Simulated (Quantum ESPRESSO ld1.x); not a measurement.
Results of a calculation; reference values are marked as such.
All-electron atom: Fm4+ in [Rn] 5f10. Level of theory: Dirac Kohn-Sham, revPBE, spin-unpolarised, spherical densities, point nucleus; open shells fill j = l - 1/2 first (ld1.x of Quantum ESPRESSO 7.5).

Normalised radial functions P(r) = r R(r) (large component), r in bohr:

| r | 5d5/2 | 6s1/2 | 5f7/2 |
|---|---|---|---|
| 0.00217 | 0.0002 | 0.1336 | 0.0000 |
| 0.002894 | 0.0005 | 0.1460 | 0.0000 |
| 0.003891 | 0.0011 | 0.1527 | 0.0000 |
| 0.005189 | 0.0024 | 0.1486 | 0.0000 |
| 0.006977 | 0.0054 | 0.1274 | 0.0001 |
| 0.009305 | 0.0116 | 0.0842 | 0.0002 |
| 0.01251 | 0.0247 | 0.0130 | 0.0005 |
| 0.01669 | 0.0498 | -0.0775 | 0.0013 |
| 0.02243 | 0.0977 | -0.1715 | 0.0037 |
| 0.02992 | 0.1771 | -0.2232 | 0.0097 |
| 0.04023 | 0.2988 | -0.1811 | 0.0247 |
| 0.05366 | 0.4409 | -0.0202 | 0.0573 |
| 0.07214 | 0.5465 | 0.2068 | 0.1246 |
| 0.09621 | 0.4921 | 0.3131 | 0.2370 |
| 0.1294 | 0.1607 | 0.1231 | 0.3949 |
| 0.1725 | -0.3695 | -0.2654 | 0.5337 |
| 0.232 | -0.7610 | -0.4188 | 0.5403 |
| 0.3094 | -0.5462 | -0.0103 | 0.2961 |
| 0.416 | 0.3059 | 0.5544 | -0.2053 |
| 0.5548 | 1.1388 | 0.4504 | -0.7375 |
| 0.7459 | 1.3285 | -0.3729 | -1.0441 |
| 0.9948 | 0.9054 | -1.0307 | -1.0002 |
| 1.338 | 0.3839 | -0.9975 | -0.7292 |
| 1.784 | 0.1035 | -0.5523 | -0.4235 |
| 2.398 | 0.0149 | -0.1739 | -0.1841 |
| 3.199 | 0.0011 | -0.0309 | -0.0590 |
| 4.301 | 0.0000 | -0.0023 | -0.0112 |

5d5/2: eigenvalue -178.12 eV, 2 radial nodes at r = 0.142, 0.379 bohr, <r> = 0.753 bohr, 90 % of the charge inside 1.09 bohr. 6s1/2: eigenvalue -104.66 eV, 5 radial nodes at r = 0.0131, 0.0551, 0.142, 0.311, 0.662 bohr, <r> = 1.22 bohr, 90 % of the charge inside 1.73 bohr. 5f7/2: eigenvalue -49.884 eV, 1 radial node at r = 0.373 bohr, <r> = 1.04 bohr, 90 % of the charge inside 1.63 bohr.

Cost: the run behind this took 1 s of wall time on one thread (processor not recorded).
